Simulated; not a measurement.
Values are calculated unless marked as measured or tabulated.
Species: neutral chromium. Configuration: [Ar] 3d5 4s0.5 4d0.5 (fractional occupations, a model configuration).

Level of theory: Dirac Kohn-Sham, LDA (Slater exchange, Perdew-Wang correlation), spin-unpolarised, spherical densities, finite nucleus; open shells are shared between the two j in proportion to 2j + 1; Fermi nuclear charge, rms radius 3.6452 fm (a radial shooting solver on a logarithmic mesh with Libxc functionals).

Energy parts (hartree):
part                       energy
total                 -1048.40234
kinetic                1060.16191
electron-nucleus      -2503.94940
Hartree                 441.88041
exchange-correlation    -46.49527

Orbitals (lengths in bohr, moments of r in powers of bohr; r(max) is where P^2 peaks):
orbital,occ.,eigenvalue (hartree),r(max)
1s1/2,2,-215.6413,0.04168
2s1/2,2,-24.53088,0.2441
2p1/2,2,-20.87852,0.1961
2p3/2,4,-20.56149,0.1984
3s1/2,2,-2.78832,0.7774
3p1/2,2,-1.77760,0.7929
3p3/2,4,-1.73997,0.8000
4s1/2,0.5,-0.22394,2.648
3d3/2,2,-0.20217,0.8347
3d5/2,3,-0.19926,0.8376
4d3/2,0.2,-0.01647,13.78
4d5/2,0.3,-0.01646,13.79

The highest occupied level is 4d5/2 at -0.448 eV. The electron density at the nucleus is 1.136e+04 e/bohr^3. The density falls to 0.001 e/bohr^3 at r = 4.10 bohr.

Run time: the calculation behind this took 0.16 s of wall time on one thread (processor not recorded).
